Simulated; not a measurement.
Exchange energies: the exact (Fock) value of the Kohn-Sham orbitals and density-functional approximations, as 100 (|E| - |E exact|)/|E exact|, negative where the magnitude is too small. Species: Yb2+ [Xe] 4f14; Tc2+ [Kr] 4d5. Method: non-relativistic Kohn-Sham, PBE, spin-polarised, spherical densities, point nucleus; computed with a radial shooting solver on a logarithmic mesh with Libxc functionals. Every spin shell is full or empty, so the densities are truly spherical. Functionals are evaluated on that one density, not self-consistently.

functional           Yb2+      Tc2+
exact (hartree)  -275.590  -124.048
LDA                 -3.81     -5.20
PBE                 -0.09     -0.45
PBEsol              -1.65     -2.41
RPBE                +0.05     -0.23
PW91                +0.31     -0.03
PW86                -0.07     -0.13
AM05                -3.58     -4.81
APBE                +0.54     +0.33
TPSS                -0.14     -0.23
revTPSS             -0.66     -0.90
SCAN                +0.28     +0.20
r2SCAN              +0.04     -0.08
MS2                 -0.41     -0.54
MVS                 +0.25     +0.05

Timing: of two timed runs behind this, the shorter needed 0.29 s of wall time and the longer 0.43 s, on one thread (processor not recorded).
